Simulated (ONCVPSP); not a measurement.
# Os (Z = 76): what ONCVPSP 4.0.1 does with a changed input

Command:

```bash
oncvpsp.x < Os.dat > Os.out
```

Input:

```
# ATOM AND REFERENCE CONFIGURATION
# atsym  z   nc   nv     iexc    psfile
  Os 76.00    9    5        4      upf
#
#   n    l    f
    1    0    2.00
    2    0    2.00
    2    1    6.00
    3    0    2.00
    3    1    6.00
    3    2   10.00
    4    0    2.00
    4    1    6.00
    4    2   10.00
    4    3   14.00
    5    0    2.00
    5    1    6.00
    5    2    6.00
    6    0    3.50
#
# PSEUDOPOTENTIAL AND OPTIMIZATION
# lmax
    3
#
#   l,   rc,      ep,       ncon, nbas, qcut
    0    1.95    0.00    4    7    6.20
    1    1.30    0.00    4    8    5.20
    2    1.60    0.00    3    8    5.70
    3    0.95    0.00    4    9   21.70
#
# LOCAL POTENTIAL
# lloc, lpopt,  rc(5),   dvloc0
    4    5    0.75    1.00
#
# VANDERBILT-KLEINMAN-BYLANDER PROJECTORs
# l, nproj, debl
    0    2    3.20
    1    2    2.30
    2    1    1.20
    3    2    3.30
#
# MODEL CORE CHARGE
# icmod, fcfact, rcfact
    3    4.00    1.10
#
# LOG DERIVATIVE ANALYSIS
# epsh1, epsh2, depsh
   -5.00    5.00    0.04
#
# OUTPUT GRID
# rlmax, drl
    6.00    0.01
#
# TEST CONFIGURATIONS
# ncnf
    4
# nvcnf
#   n    l    f
    5
    4    3   14.00
    5    0    2.00
    5    1    6.00
    5    2    6.00
    6    0    1.00
#
    5
    4    3   14.00
    5    0    2.00
    5    1    6.00
    5    2    6.00
    6    0    0.00
#
    5
    4    3   14.00
    5    0    2.00
    5    1    6.00
    5    2    5.00
    6    0    0.00
#
    6
    4    3   14.00
    5    0    2.00
    5    1    6.00
    5    2    6.00
    6    0    0.00
    6    1    2.00
#
```

This is an input that runs to its end, with one change: occupation of the last valence shell set to 3.50. The unchanged file is no sound one. Note: ghosts flagged at negative energy: s at -282.1 eV; GHOST(+) flagged for p at 90.8 eV. A true bound ghost makes a file unfit for plane-wave use.

Task: How does the run end?

Result: The program refuses the input: "test_data: reference configuration is negative ion".

```
ONCVPSP  (Optimized Norm-Conservinng Vanderbilt PSeudopotential)
scalar-relativistic version 4.0.1

test_data: reference configuration is negative ion
ERROR: test_data found   1 ERROR; stopping
```
